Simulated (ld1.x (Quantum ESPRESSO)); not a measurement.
Transferability test, TM potential for protactinium (Pa)

ld1.x (Quantum ESPRESSO) 7.5 input, shortened:

```
&input
   title='Pa', zed=91., rel=2, dft='PBE', iswitch=3,
   config='[Rn] 5f2 6d2 7s1 7p0', rel_dist='average'
 /
 &inputp
   pseudotype=2, tm=.true., lloc=2,
   nlcc=.false.
 /
4
6S  1  0   2.00   0.00  2.70  2.70  0.0
6P  2  1   6.00   0.00  2.60  2.60  0.0
5F  4  3   2.00   0.00  1.50  1.50  0.0
6D  3  2   2.00   0.00  2.80  2.80  0.0
 &test
   configts(1)='5f2 6s2 6p6 6d2 7s1 7p0'
 /
```

Open shells are filled in proportion to 2j + 1 (rel_dist='average').

Occupied shells without a wave of their own: 7s. They enter only through the test configuration that unscreens the potential.

Energies are relative to the spin-unpolarised reference configuration 5f2 6s2 6p6 6d2 7s1 7p0; without spin polarisation the order of configurations can differ from experiment. Not all tests gave a result: 1 of 7 tests not solved or not reliable. Left out of the table: 5f3 6s2 6p6 6d0 7s2 7p0 (all-electron atom not converged, printed error +1895 eV). The d channel is local and has no spin–orbit splitting in the pseudo-atom.

```
  valence configuration  charge  ΔE all-electron (eV)  error AE − PS (meV)
5f2 6s2 6p6 6d1 7s2 7p0       0                -1.856                 +847
5f2 6s2 6p6 6d1 7s1 7p0      +1                 4.741                 -6.7
5f2 6s2 6p6 6d1 7s0 7p0      +2                16.564                -1408
5f1 6s2 6p6 6d0 7s0 7p0      +4                65.187                -2569
```

Q: What are ΔE and the potential's error for 5f2 6s2 6p6 6d1 7s1.5 7p0?

A: ΔE = 0.822 eV all-electron; the error (AE − PS) is +476 meV.

Q: What are ΔE and the potential's error for 5f2 6s2 6p6 6d0 7s2 7p1?

A: ΔE = -0.327 eV all-electron; the error (AE − PS) is +1028 meV.

Levels in the configuration 5f2 6s2 6p6 6d1 7s1.5 7p0:

```json
{"level": "5f j=5/2", "all-electron (eV)": "-5.463", "pseudo (eV)": "-5.153"}
{"level": "5f j=7/2", "all-electron (eV)": "-4.761", "pseudo (eV)": "-4.463"}
{"level": "6s j=1/2", "all-electron (eV)": "-48.273", "pseudo (eV)": "-47.936"}
{"level": "6p j=1/2", "all-electron (eV)": "-31.344", "pseudo (eV)": "-31.081"}
{"level": "6p j=3/2", "all-electron (eV)": "-23.190", "pseudo (eV)": "-22.979"}
{"level": "6d j=3/2", "all-electron (eV)": "-5.294", "pseudo (eV)": "-4.868"}
{"level": "6d j=5/2", "all-electron (eV)": "-4.788", "pseudo (eV)": "-4.868"}
{"level": "7s j=1/2", "all-electron (eV)": "-6.572", "pseudo (eV)": "-7.418"}
```

These tests converged, but a pseudo level misses the all-electron one widely, so the file describes the atom poorly there or has found another state: 5f1 6s2 6p6 6d0 7s0 7p0: empty 7s by 3.5 eV (a node warning on the way). The 7s level has no wave, so the channel is fitted at the deeper level alone: the likely source of the large errors.

A Bessel basis up to 400 Ry misses an occupied level by 0.02 Ry, so cutoffs and ghosts were not judged. The potential misses its own reference levels by up to 0.8 eV.

The run behind this took 7.4 s on one thread (processor not recorded).
